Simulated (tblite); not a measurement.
Species: C₇H₉ClO₃.
Numbering: `[O:1]=[C:2]1[O:3][CH2:4][CH2:5][C@@H:6]([C@@H:7]2[CH2:8][C@@H:9]2[Cl:10])[O:11]1` (hydrogens: H12, H13 on C4; H14, H15 on C5; H16 on C6; H17 on C7; H18, H19 on C8; H20 on C9)

Computed geometry: GFN2-xTB, gas phase.

Problem. What internal coordinates does the optimisation give?

Solution. 
| bond | length (Å) |
| --- | --- |
| O1=C2 | 1.192 |
| C2–O3 | 1.339 |
| O3–C4 | 1.422 |
| C4–C5 | 1.520 |
| C5–C6 | 1.525 |
| C6–C7 | 1.512 |
| C7–C8 | 1.503 |
| C8–C9 | 1.495 |
| C9–Cl10 | 1.753 |
| C6–O11 | 1.431 |
| C2–O11 | 1.336 |
| C7–C9 | 1.501 |
| C4–H12 | 1.093 |
| C4–H13 | 1.098 |
| C5–H14 | 1.092 |
| C5–H15 | 1.088 |
| C6–H16 | 1.099 |
| C7–H17 | 1.083 |
| C8–H18 | 1.079 |
| C8–H19 | 1.079 |
| C9–H20 | 1.081 |

A selection of angles:
| angle | degrees |
| --- | --- |
| O1–C2–O3 | 120.0 |
| O1–C2–O11 | 119.9 |
| O3–C2–O11 | 120.1 |
| C2–O3–C4 | 121.5 |
| O3–C4–C5 | 110.8 |
| O3–C4–H12 | 105.4 |
| O3–C4–H13 | 108.8 |
| C5–C4–H12 | 112.2 |
| C5–C4–H13 | 110.6 |
| H12–C4–H13 | 108.9 |
| C4–C5–C6 | 106.6 |
| C4–C5–H14 | 109.8 |
| C4–C5–H15 | 110.9 |
| C6–C5–H14 | 109.6 |
| C6–C5–H15 | 110.6 |
| H14–C5–H15 | 109.2 |
| C5–C6–C7 | 112.4 |
| C5–C6–O11 | 110.1 |
| C5–C6–H16 | 110.0 |
| C7–C6–O11 | 106.8 |
| C7–C6–H16 | 109.6 |
| O11–C6–H16 | 107.8 |
| C6–C7–C8 | 119.8 |
| C6–C7–C9 | 121.1 |
| C6–C7–H17 | 112.6 |
| C8–C7–C9 | 59.7 |
| C8–C7–H17 | 118.1 |
| C9–C7–H17 | 116.1 |
| C7–C8–C9 | 60.1 |
| C7–C8–H18 | 117.5 |
| C7–C8–H19 | 119.0 |
| C9–C8–H18 | 117.2 |
| C9–C8–H19 | 118.6 |
| H18–C8–H19 | 114.1 |
| C8–C9–Cl10 | 118.7 |
| C8–C9–H20 | 120.1 |
| Cl10–C9–H20 | 110.8 |
| C7–C9–C8 | 60.2 |
| C7–C9–Cl10 | 119.9 |
| C7–C9–H20 | 119.0 |
| C2–O11–C6 | 123.4 |

Dihedral angles: O1–C2–O3–C4 -179° (antiperiplanar); C2–O3–C4–C5 -32° (synclinal); O3–C4–C5–C6 56° (synclinal); C4–C5–C6–C7 -172° (antiperiplanar); C5–C6–C7–C8 -78° (synclinal); C6–C7–C8–C9 -111° (anticlinal); C7–C8–C9–Cl10 110° (anticlinal); C5–C6–O11–C2 26° (synperiplanar); O1–C2–O11–C6 -177° (antiperiplanar); C6–C7–C9–C8 109° (anticlinal).

Of the pairs four or more bonds apart, Cl10···H16 is among the closest relative to their van der Waals radii: 2.64 Å, 90 % of the sum of Bondi's values. The 6-membered ring C2–O3–C4–C5–C6–O11 has internal angles of 106.6° to 123.4°; it is puckered, 0.20 Å rms from its mean plane, widest ring torsion 56°. The C–O distances run from 1.192 Å (O1=C2, drawn double) to 1.431 Å (C6–O11, drawn single), a spread of 0.239 Å. The 3-membered ring C7–C8–C9 has internal angles of 59.7° to 60.2°. The 6 C–C bonds span 1.495 Å (C8–C9, drawn single) to 1.525 Å (C5–C6, drawn single), a spread of 0.030 Å.

Point group: C1 (no symmetry element, even within 0.4 Å). Its GFN2-xTB frequencies are all real (lowest 29 cm⁻¹). The numbers are those of one conformer. 3 starts were optimised and ended at 0.00, 0.34 and 0.54 kcal/mol (GFN2-xTB); the lowest of these is shown.

Wall time of the runs with 20 atoms in the input: GFN2-xTB geometry optimisation, 0.84 s; GFN2-xTB harmonic vibrations run, 1.2 s. They ran on one thread of Intel Xeon Platinum 8488C. Each time covers all that its run computed. The hosts were shared with other jobs.
